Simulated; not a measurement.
System: SiI₂, charge 0, singlet. The singlet is the ground state, as in other dihalosilylenes. SiI2 (SMILES I[Si]I).
B3LYP-D3(BJ)/def2-TZVP minimum from the program:
```xyz
3

Si     0.0759     0.0225     1.3688
I      1.0075    -1.6772    -0.2097
I     -1.0276     1.6712    -0.1519
```
Charge 0, spin multiplicity 1.

Total energies in def2-SVP, 18 correlated electrons, 23 frozen orbitals. UHF or UKS for unpaired electrons; spin-orbit terms are left out. Cores are frozen in correlated methods (noble-gas shells, and filled d and f shells in the p block). Past Kr the def2 sets carry scalar-relativistic core potentials. Spin-orbit terms, left out, reach several kcal/mol for Br and I, and more for heavier atoms. The restricted determinant of I2Si (I[Si]I, singlet) is unstable towards broken spin symmetry in at least one set run.

| method | program | energy (Eh) | minus CCSDT(Q) (mEh) |
|---|---|---|---|
| HF | unnamed code | -882.18883 | 311.74 |
| MP2 | unnamed code | -882.45938 | 41.19 |
| CCSD | unnamed code | -882.48821 | 12.36 |
| CCSD(T) | unnamed code | -882.49855 | 2.03 |
| CCSDT(Q) | unnamed code | -882.50057 | 0.00 |

Rough core times of the program's runs on a shared machine: CCSD(T) under 20 s, CCSDT(Q) 70 s.
